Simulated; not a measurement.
Program: an electronic-structure code.

Input:

```yaml
crystal:
  lattice:
    - [0.0, 5.43, 5.43]
    - [5.43, 0.0, 5.43]
    - [5.43, 5.43, 0.0]
  atoms:
    - { symbol: Si, position: [-0.0040254, -0.00417422, 0.00409283] }
    - { symbol: Si, position: [0.12098893, 0.12079564, 0.13744966] }
    - { symbol: Si, position: [-0.0013356, 0.00042324, 0.50032657] }
    - { symbol: Si, position: [0.12091816, 0.12069879, 0.62071694] }
    - { symbol: Si, position: [-0.00400378, 0.50408612, 0.0040805] }
    - { symbol: Si, position: [0.12928053, 0.62357025, 0.12355942] }
    - { symbol: Si, position: [-0.00403745, 0.50410457, 0.49581998] }
    - { symbol: Si, position: [0.12096302, 0.63753028, 0.62077736] }
    - { symbol: Si, position: [0.50380155, -0.00388405, 0.00397665] }
    - { symbol: Si, position: [0.62361095, 0.12869268, 0.12382375] }
    - { symbol: Si, position: [0.50383673, -0.00393425, 0.49607191] }
    - { symbol: Si, position: [0.63605827, 0.12131626, 0.62132424] }
    - { symbol: Si, position: [0.50037548, 0.49988142, -9.011e-05] }
    - { symbol: Si, position: [0.62363286, 0.62387445, 0.12385614] }
    - { symbol: Si, position: [0.50381444, 0.50399511, 0.49610338] }
    - { symbol: Si, position: [0.62359863, 0.62382252, 0.62872583] }
    - { symbol: As, position: [0.24834579, 0.25052091, 0.75039224] }
magnetization:
  spin_polarized: true
basis:
  ecutwfc: 420.0
kpoints:
  mp_grid: { grid: [2, 2, 2] }
hamiltonian:
  xc: pbesol
  pseudopotentials: { kind: paw, paw: { folder: soft_1 } }
scf:
  occupations: { method: gaussian, width: 0.05 }
  lower_state_search: "off"
  max_iter: 74
neb:
  images: 3
  f_tol: 0.4
  max_iterations: 8
  order_check: false
  final_atoms:
    - { symbol: Si, position: [0.0011784, 0.00138515, 0.0011104] }
    - { symbol: Si, position: [0.12496926, 0.12503827, 0.12493673] }
    - { symbol: Si, position: [0.00104433, 0.00131242, 0.49622823] }
    - { symbol: Si, position: [0.12098183, 0.12134208, 0.62869695] }
    - { symbol: Si, position: [0.00115216, 0.49631113, 0.00107988] }
    - { symbol: Si, position: [0.12104382, 0.62897541, 0.12094164] }
    - { symbol: Si, position: [-0.01273504, 0.50431296, 0.50397884] }
    - { symbol: Si, position: [0.12097584, 0.62887733, 0.6286601] }
    - { symbol: Si, position: [0.49625535, 0.00132883, 0.00098876] }
    - { symbol: Si, position: [0.62876458, 0.12135203, 0.12089076] }
    - { symbol: Si, position: [0.50395222, -0.01223599, 0.50387633] }
    - { symbol: Si, position: [0.62861508, 0.12133547, 0.62856208] }
    - { symbol: Si, position: [0.50408208, 0.5043385, -0.01288403] }
    - { symbol: Si, position: [0.62873117, 0.62889467, 0.12088149] }
    - { symbol: Si, position: [0.50393185, 0.50425481, 0.50385184] }
    - { symbol: Si, position: [0.62473042, 0.62524709, 0.62457301] }
```

Command:

```bash
$ dft run input.yaml --threads 2 --pin off --max-ram 5120MiB --backend cpu --events-out ev --progress --plain --runs-dir out
```

What does the program answer?

The program refused the input.

```
Error: invalid value for `neb.final_atoms`: lists 16 atoms but crystal.atoms has 17 — the final endpoint must contain the same atoms in the same order
```

Run time: the PBEsol path search behind this (17 atoms in its input) lasted 0.02 s of wall time on 2 threads of Arm Neoverse V2. The host was shared, and the program was a development build.
